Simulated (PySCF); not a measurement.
CH$_{2}$Cl, charge +1, singlet, at a GFN2-xTB geometry (a state made from the parent by changing its charge); B3LYP/6-31G*, IEF-PCM(tetrahydrofuran) run with PySCF.

The PySCF input:
```python
from pyscf import gto, scf, dft, solvent

mol = gto.Mole()
mol.atom = '''
    C    -1.02229646    0.02706905   -0.03986814
    Cl    0.54824871   -0.01451690    0.02138094
    H    -1.56824625    0.97912151   -0.06648374
    H    -1.61820314   -0.89474857   -0.05778336
'''
mol.basis = '6-31g*'
mol.charge = 1
mol.verbose = 4
mol.build()

mf = dft.RKS(mol)
mf.xc = 'b3lyp'
mf = mf.PCM()
mf.with_solvent.method = 'IEF-PCM'
mf.with_solvent.eps = 7.4257
mf.kernel()
```

The log (banner, timings and long lists left out):

```
PySCF version 2.14.0

[INPUT] verbose = 4
[INPUT] num. atoms = 4
[INPUT] num. electrons = 24
[INPUT] charge = 1
[INPUT] spin (= nelec alpha-beta = 2S) = 0
[INPUT] symmetry False subgroup None
[INPUT] Mole.unit = angstrom
[INPUT] Symbol           X                Y                Z      unit          X                Y                Z       unit  Magmom
[INPUT]  1 C     -1.022296460000   0.027069050000  -0.039868140000 AA   -1.931860327512   0.051153090952  -0.075339865696 Bohr   0.0
[INPUT]  2 Cl     0.548248710000  -0.014516900000   0.021380940000 AA    1.036039910046  -0.027432965178   0.040404120886 Bohr   0.0
[INPUT]  3 H     -1.568246250000   0.979121510000  -0.066483740000 AA   -2.963555908376   1.850271496571  -0.125636060337 Bohr   0.0
[INPUT]  4 H     -1.618203140000  -0.894748570000  -0.057783360000 AA   -3.057960748511  -1.690829747646  -0.109194724957 Bohr   0.0

nuclear repulsion = 48.085907908534
number of shells = 18
number of NR pGTOs = 86
number of NR cGTOs = 36
basis = 6-31g*
ecp = {}

******** <class 'pyscf.solvent._attach_solvent.PCMRKS'> ********
method = PCMRKS
initial guess = minao
damping factor = 0
level_shift factor = 0
DIIS = <class 'pyscf.scf.diis.CDIIS'>
diis_start_cycle = 1
diis_space = 8
diis_damp = 0
SCF conv_tol = 1e-09
SCF conv_tol_grad = None
SCF max_cycles = 50
direct_scf = True
direct_scf_tol = 1e-13
XC library pyscf.dft.libxc version 7.1.2
    S. Lehtola, C. Steigemann, M. J. T. Oliveira, and M. A. L. Marques,  SoftwareX 7, 1–5 (2018)
XC functionals = b3lyp
    P. J. Stephens, F. J. Devlin, C. F. Chabalowski, and M. J. Frisch,  J. Phys. Chem. 98, 11623 (1994)
radial grids:
    Treutler-Ahlrichs [JCP 102, 346 (1995); DOI:10.1063/1.469408] (M4) radial grids

becke partition: Becke, JCP 88, 2547 (1988); DOI:10.1063/1.454033
pruning grids: <function nwchem_prune>
grids dens level: 3
symmetrized grids: False
atomic radii adjust function: <function treutler_atomic_radii_adjust>
small_rho_cutoff = 0
******** <class 'pyscf.solvent.pcm.PCM'> (In testing) ********

WARN: PCM is an experimental feature. It is still in testing.
Features and APIs may be changed in the future.

lebedev_order = 29 (302 grids per sphere)
eps = 7.4257
frozen = False
Set gradient conv threshold to 3.16228e-05
Initial guess from minao.
tot grids = 52616
PCM E_diel = -0.000103573839119565
Solvent Energy = -0.000103573839119565
init E= -499.634802695645
  HOMO = -0.330583264613295  LUMO = -0.160979657293407  gap/eV = 4.61515
PCM E_diel = -0.101439546873859
Solvent Energy = -0.101439546873859
cycle= 1 E= -499.185591412157  delta_E= 0.449  |g|= 0.276  |ddm|= 1.91
  HOMO = -0.439858840014693  LUMO = -0.286708736532715  gap/eV = 4.16743
PCM E_diel = -0.0952303122045644
Solvent Energy = -0.0952303122045644
cycle= 2 E= -499.159601307337  delta_E= 0.026  |g|= 0.433  |ddm|= 0.634
  HOMO = -0.436234925716264  LUMO = -0.238751285867215  gap/eV = 5.37380
PCM E_diel = -0.09834385554929
Solvent Energy = -0.09834385554929
cycle= 3 E= -499.208709524174  delta_E= -0.0491  |g|= 0.0604  |ddm|=  0.4
  HOMO = -0.420735397325416  LUMO = -0.229790176437406  gap/eV = 5.19588
PCM E_diel = -0.0975898828326714
Solvent Energy = -0.0975898828326714
cycle= 4 E= -499.209800827955  delta_E= -0.00109  |g|= 0.0111  |ddm|= 0.0955
  HOMO = -0.421615631865681  LUMO = -0.228997426356901  gap/eV = 5.24141
PCM E_diel = -0.0977142180739672
Solvent Energy = -0.0977142180739672
cycle= 5 E= -499.209837307046  delta_E= -3.65e-05  |g|= 0.000827  |ddm|= 0.0128
  HOMO = -0.421671095275219  LUMO = -0.229058010803523  gap/eV = 5.24127
PCM E_diel = -0.0977221222207897
Solvent Energy = -0.0977221222207897
cycle= 6 E= -499.209837485283  delta_E= -1.78e-07  |g|= 0.000133  |ddm|= 0.00109
  HOMO = -0.421666681265607  LUMO = -0.229051390614624  gap/eV = 5.24133
PCM E_diel = -0.0977206079037956
Solvent Energy = -0.0977206079037956
cycle= 7 E= -499.209837490331  delta_E= -5.05e-09  |g|= 8.93e-06  |ddm|= 0.0002
  HOMO = -0.421666588159047  LUMO = -0.229051101404743  gap/eV = 5.24133
PCM E_diel = -0.0977208161547492
Solvent Energy = -0.0977208161547492
cycle= 8 E= -499.209837490365  delta_E= -3.42e-11  |g|= 2.03e-06  |ddm|= 1.86e-05
  HOMO = -0.42166631029002  LUMO = -0.22905141358012  gap/eV = 5.24132
PCM E_diel = -0.09772074844546
Solvent Energy = -0.09772074844546
Extra cycle  E= -499.209837490363  delta_E= 1.59e-12  |g|= 3.13e-06  |ddm|= 5.61e-06
converged SCF energy = -499.209837490363
```
